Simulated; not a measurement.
Complexes of Ti with 1 d electrons: binding per atom (eV) at several levels, gas phase, relaxed structures. Binding counts from free atoms in the multiplicity of their measured ground term, without zero-point energy. Names give formal oxidation states. The structures are stationary points that may keep the symmetry of their start.

| species | state | geometry | PBE-D4/def2-SVP | PBE0-D4/def2-SVP | PBE0-D4/def2-TZVP |
| --- | --- | --- | --- | --- | --- |
| fac-TiCl3(H2O)3 (TiCl3O3H6) | doublet | B3LYP-D4/def2-SVP | 3.70 | 3.56 | 3.53 |
| Ti(fmdH)3 (C3H9N6Ti) | doublet | r2SCAN-D4/def2-SVP | 4.50 | 4.32 | 4.27 |
| TiMe3 (C3H9Ti) | doublet | PBE-D4/def2-SVP | 3.81 | 3.72 | 3.70 |
| TiBr3 | doublet | PBE-D4/def2-SVP | 3.40 | 3.15 | 3.16 |
| TiCl3 | doublet | r2SCAN-D4/def2-SVP | 3.82 | 3.56 | 3.57 |
| TiF3 | doublet | PBE-D4/def2-TZVP | 5.10 | 4.66 | 4.65 |
| TiCp2(OMe) (C11H13OTi) | doublet | r2SCAN-D4/def2-SVP | 5.05 | 4.93 | 4.86 |
| TiH3 | doublet | PBE-D4/def2-TZVP | 2.11 | 1.95 | 1.97 |
| TiCpCl2(PH3) (C5H8Cl2PTi) | doublet | r2SCAN-D4/def2-SVP | 4.44 | 4.34 | 4.30 |

Cost: 47 timed runs behind this (inputs of 4 to 26 atoms) took 0.25 s to 4.1 min of wall time each (median 9.5 s), on 2 to 4 threads of various AMD EPYC and Arm Neoverse processors, plus one NVIDIA H100 GPU for 5 of the runs. The hosts and some GPUs were shared, so the times are rough. The program was a development build.
